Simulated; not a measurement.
Reactions of C2H6AlClS, SMILES `C[S][Al]([CH3])[Cl]`.

Gas-phase electronic energies from the program, PBE0-D4/def2-TZVP geometries. CCSD(T)/CBS is the MP2 limit (def2-TZVPP, def2-QZVPP) plus CCSD(T) − MP2 in def2-TZVPP, frozen cores. This one scheme is used for every species. DFT in def2-TZVPP. For Br, V outer-core shells are correlated without core-valence functions, which leaves a few kJ/mol of doubt a bond. Scalar relativity is left out up to krypton. One conformer a species, not always the lowest.

```tsv
reaction	CCSD/CBS(def2) (kJ/mol)	PBE-D4 (kJ/mol)	CCSD(T)/CBS(def2) (kJ/mol)
`C[S][Al]([CH3])[Cl]` + NH₃ → `[CH3][Al]([NH2])[Cl]` + CH₃SH	14	24	18
`C[S][Al]([CH3])[Cl]` + `CC(C)BS` → `[CH3][Al]([Cl])[BH]S` + `CSC(C)C`	166	158	164
`C[S][Al]([CH3])[Cl]` + `[O]=[V]([OH])([OH])[OH]` → `C[O][V](=[O])([OH])[OH]` + `C[S][AlH][Cl]`	101	98	101
`C[S][Al]([CH3])[Cl]` + `C[SiH](F)Br` → `C[Si](C)(F)Br` + `[CH3][Al]([SH])[Cl]`	-75	-72	-74
`C[S][Al]([CH3])[Cl]` + `N[SiH2]CCl` → `CN[SiH2]CCl` + `[CH3][Al]([SH])[Cl]`	20	22	22
`C[S][Al]([CH3])[Cl]` + silanol → `[CH3][Al]([Cl])[O][SiH3]` + CH₃SH	-56	-39	-51
`C[S][Al]([CH3])[Cl]` + `OBCl` → `COBCl` + `C[S][AlH][Cl]`	106	106	107
```

Largest T1 diagnostic: 0.032, for `[O]=[V]([OH])([OH])[OH]`, so its coupled-cluster energy is less sure.

Wall times of runs on species here: CCSD(T)/def2-QZVPP single point (4 runs), 10 s to 4.8 min each. They ran on 2 to 4 threads of AMD EPYC 7R13 or Intel Xeon 6975P-C (where recorded), plus one NVIDIA H100 GPU for one of the runs. Some shared hosts and GPUs; development build.
